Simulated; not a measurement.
Reactions of CH6BFSi (`BC[SiH2]F`).

Gas-phase electronic energies from the program, PBE0-D4/def2-TZVP geometries. CBS: MP2 limit from def2 TZ/QZ plus the TZ coupled-cluster correction, frozen cores. This one scheme is used for every species. Functionals use def2-TZVPP. B3LYP here is the variant with VWN-RPA as its local correlation; programs differ in this. For Mg outer-core shells are correlated without core-valence functions, which leaves a few kJ/mol of doubt a bond. Each species was taken in one conformer, which may not be the lowest.

```csv
reaction,B3LYP-D4 (kJ/mol),HF/CBS(def2) (kJ/mol),PBE-D4 (kJ/mol),MP2/CBS(def2) (kJ/mol),CCSD(T)/CBS(def2) (kJ/mol)
`BC[SiH2]F` + `B[NH][AlH2]` → `BC[N](B)[AlH2]` + `F[SiH3]`,102,108,102,110,106
`BC[SiH2]F` + orthosilicic acid → `O[Si](O)(O)O[SiH2]F` + `BC`,-114,-134,-94,-108,-109
`BC[SiH2]F` + `[OH][MgH]` → `BC[SiH2]O` + `[F][MgH]`,-17,-12,-22,-14,-14
`BC[SiH2]F` + `[NH2][AlH2]` → `BC[SiH2][NH][AlH2]` + H–F,81,99,73,72,75
`BC[SiH2]F` + `SC1=CC1` → `BC1=C(S)C1` + `C[SiH2]F`,-54,-43,-55,-44,-41
`BC[SiH2]F` + CH₃OH → `COC[SiH2]F` + BH₃,123,120,131,138,132
`BC[SiH2]F` + `OBC(F)Cl` → `BC[SiH2]BO` + `FC(F)Cl`,213,237,185,231,219
`BC[SiH2]F` + `BCS` → `BCS[SiH2]F` + `BC`,-52,-50,-52,-53,-49
`BC[SiH2]F` → `B[SiH2]CF`,285,297,272,316,297
`BC[SiH2]F` + `[SiH3]S` → `BC[SiH2]S[SiH3]` + H–F,71,116,52,56,65
```

Largest T1 diagnostic: 0.014, for `BC[SiH2]BO`.

Wall times of runs on species here (2 to 14 atoms): PBE-D4/def2-TZVPP single point (27 runs), 0.2 to 14 s each on 2 to 4 threads, plus one NVIDIA H100 GPU for one of the runs; PBE0-D4/def2-TZVP vibrational analysis (22 runs), 1.2 s to 4.1 min each on 2 to 4 threads. They ran on various AMD EPYC, Arm Neoverse and Intel Xeon processors (where recorded). Some hosts and some GPUs were shared, so the times are rough. The program was a development build.
